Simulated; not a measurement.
CH$_{3}$BO, charge -1, doublet, at a GFN2-xTB geometry (a state made from the parent by changing its charge; the spin is typed, not shown lowest) (a gas-phase anion, which may not be bound at this level). Base run: the program with R2SCAN/def2-SVP.

The input:
Input:
```yaml
crystal:
  periodic: [false, false, false]
  atoms:
    - {symbol: B, position_ang: [-1.23168269, -0.14355173, -0.44830487]}
    - {symbol: H, position_ang: [-1.75682116, -0.54712582, 0.58014082]}
    - {symbol: H, position_ang: [-1.61456931, 0.98335581, -0.71417730]}
    - {symbol: H, position_ang: [-1.47745118, -0.89102625, -1.38148987]}
    - {symbol: O, position_ang: [1.10898769, 0.14207530, 0.67742759]}
    - {symbol: C, position_ang: [0.35589228, 0.00599207, -0.27706167]}
basis:
  gaussian:
    orbitals: def2-SVP
hamiltonian:
  xc: r2scan
total_charge: -1
magnetization: {spin_polarized: true, initial_magnetization: 1}
```

The base run was repeated with changes; each row names its change, and settings that it needs were set with it.

```
change               basis functions      E (Eh)
-------------------  ---------------  ----------
base                              57  -139.76968
basis = STO-3G                    18  -137.95767
basis = 6-31G                     33  -139.82716
basis = def2-SV(P)                48  -139.76467
basis = 6-31G*                    51  -139.86838
basis = cc-pVDZ                   57  -139.88501
basis = pcseg-1                   57  -139.85564
basis = pc-1                      57  -139.85698
basis = 6-31G**                   60  -139.87107
basis = pcseg-2                  132  -139.94291
basis = aug-cc-pVTZ              207  -139.94430
basis = def2-QZVP                261  -139.95340
basis = def2-QZVPP               261  -139.95340
```

Totals compare only among sets that treat the same electrons; sets with core potentials leave the core out.

A gas-phase anion may not be bound at this level; its values then depend on the basis.
